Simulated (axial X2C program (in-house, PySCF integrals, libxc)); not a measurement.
Low determinants of AtN⁺ at the PBE0 level, 2c

Calculated with an in-house all-electron X2C program for linear molecules (integrals from PySCF). Two-component (2c) means X2C with spin–orbit coupling and atomic mean-field two-electron Coulomb and Gaunt terms. Basis: At dyall-cv3z [12s14p10d5f1g], N dyall-av3z [7s7p3d2f] (cores contracted in-house); Gaussian nuclei, density fitting, unrestricted open shells. Masses: At 209.987 u, N 14.003 u.

Search at 2.057 Å (vertical energies from the lowest determinant):

| ΔE (eV) | state | electrons beyond evenly filled partner blocks | electrons in ±ω = 1/2, 3/2, 5/2, 7/2 |
| --- | --- | --- | --- |
| 0.00 | Ω = 1/2 | ω = 1/2 | 53 26 10 2 |
| 0.93 | Ω = 5/2 | ω = -1/2, 2 × ω = 3/2 | 53 26 10 2 |
| 1.20 | Ω = 3/2 | ω = 3/2 | 52 27 10 2 |
| 2.20 | Ω = 1/2 | 2 × ω = -1/2, ω = 3/2 | 52 27 10 2 |
| 2.26 | Ω = 3/2 | ω = 3/2 | 54 25 10 2 |
| 2.63 | Ω = 7/2 | ω = 1/2, 2 × ω = 3/2 | 53 26 10 2 |
| 3.24 | Ω = 5/2 | 2 × ω = 1/2, ω = 3/2 | 52 27 10 2 |

Lowest determinant, Ω = 1/2 (⟨Sz⟩ = -0.49, ⟨Lz⟩ = 0.99 at PBE0): Re = 2.047 Å, ωe = 521.7 cm⁻¹.

The determinant in row 2 of the search, Ω = 5/2 (⟨Sz⟩ = 1.51, ⟨Lz⟩ = 0.99 at PBE0), was followed along the bond at PBE0; measured from the minimum of the lowest determinant it gives:

Te = 0.692 eV (5583 cm⁻¹), Re = 2.254 Å, ωe = 418.7 cm⁻¹.

Compare the bond of the determinant in row 2 with that of the lowest one.

At PBE0 its Re is 0.207 Å longer and its force constant, which goes as ωe², is 0.64 times that of the lowest determinant. T0 ≈ Te + Δωe/2 = 5583 + (-52) = 5531 cm⁻¹.

The search compares states at one distance, so a state with another bond length can lie lower; it is not exhaustive and yields mostly the lowest determinant of each block pattern, so other components and higher states of one pattern are missing. These are energies of single determinants, not of spin-adapted states; PBE0 term energies can be off by some tenths of an eV, and the functional has no current term.

Timing: 3 timed runs behind this (inputs of 2 atoms) needed 12 to 42 s of wall time each, on one thread of AMD EPYC 9R45 (Zen 5). The hosts were shared with other jobs.
